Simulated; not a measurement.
Stepwise reaction of `C[N](C)[Ge][N](C)C` with hydrogen fluoride, as a gas-phase model of exchange steps in deposition or etching. ΔE in kJ/mol.

Isolated molecules relaxed with PBE0-D4/def2-TZVP; ΔE leaves out vibrations. CCSD(T)/CBS adds triple-zeta CCSD(T) − MP2 to the extrapolated MP2 energy (def2 sets, frozen cores). This one scheme is used for every species. Functionals use def2-TZVPP. B3LYP here is the variant with VWN-RPA as its local correlation; programs differ in this. For Ge outer-core shells are correlated without core-valence functions, which leaves a few kJ/mol of doubt a bond. Scalar relativity is left out up to krypton. Each species was taken in one conformer, which may not be the lowest.

```csv
step,reaction,PBE-D4,B3LYP-D4,ωB97M-V,CCSD(T)/CBS
1,`C[N](C)[Ge][N](C)C` + H–F → `C[N](C)[Ge][F]` + `CNC`,-79.3,-84.6,-87.3,-71.7
```

(1) Give the row of step 2, `C[N](C)[Ge][F]` + H–F → `[F][Ge][F]` + `CNC`. (Estimate.)

(2) By hand: ΔE of the 2 steps together at CCSD(T)/CBS.

## Answers

(1) The program gave:
| step | reaction | PBE-D4 | B3LYP-D4 | ωB97M-V | CCSD(T)/CBS |
| --- | --- | --- | --- | --- | --- |
| 2 | `C[N](C)[Ge][F]` + H–F → `[F][Ge][F]` + `CNC` | -36.0 | -40.4 | -45.9 | -28.9 |

(2) (-71.7) + (-28.9) = -100.6 kJ/mol, or -50.3 kJ/mol a step.

In ΔE each step is higher than the one before. All are downhill at CCSD(T)/CBS. PBE-D4 differs from CCSD(T)/CBS by -7.6 to -7.1 kJ/mol a step. Isolated molecules leave out the surface, adducts and barriers. Largest T1 diagnostic: 0.015.

Wall times of runs on species here (2 to 19 atoms): PBE0-D4/def2-TZVPP single point (5 runs), 0.15 to 8 s each on 2 to 4 threads, plus one NVIDIA H100 GPU for one of the runs; PBE0-D4/def2-TZVP vibrational analysis (4 runs), 1.2 s to 1.9 min each on 2 to 4 threads. They ran on AMD EPYC 7R13 or Intel Xeon 6975P-C (where recorded). Some hosts and some GPUs were shared with other jobs. The program was a development build.
